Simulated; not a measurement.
Species: the fermium ion Fm2+. Configuration: [Rn] 5f12. All-electron calculation, scalar-relativistic Kohn-Sham, PBEsol, spin-polarised, spherical densities, finite nucleus; open shells are filled with parallel spins first (spin-orbit coupling, left out, can overturn this in heavy ions); Fermi nuclear charge, rms radius 5.89 fm (estimated from 0.836 A^(1/3) + 0.57 fm). Program: a radial shooting solver on a logarithmic mesh with Libxc functionals.

Unscreened Slater integrals over Kohn-Sham orbitals (eV). They are taken over the spin-up orbitals.

\begin{tabular}{lr}
integral & value \\ \hline
F0(5f,5f) & 22.603 \\
F2(5f,5f) & 11.075 \\
F4(5f,5f) & 7.1941 \\
F6(5f,5f) & 5.2706 \\
F0(5f,6p) & 17.537 \\
F2(5f,6p) & 7.5524 \\
G2(5f,6p) & 4.8856 \\
G4(5f,6p) & 3.5905 \\
F0(5f,6s) & 20.628 \\
G3(5f,6s) & 6.3299 \\
F0(6p,6p) & 15.411 \\
F2(6p,6p) & 8.4031 \\
F0(6p,6s) & 17.028 \\
G1(6p,6s) & 10.291 \\
F0(6s,6s) & 19.557 \\
\end{tabular}

Derived for the open shells (J is the average intra-shell exchange parameter used in DFT+U). 5f: F4/F2 = 0.650, F6/F2 = 0.476, J = (286 F2 + 195 F4 + 250 F6)/6435 = 0.9150 eV.

The calculation behind this took 0.28 s of wall time on one thread (processor not recorded).
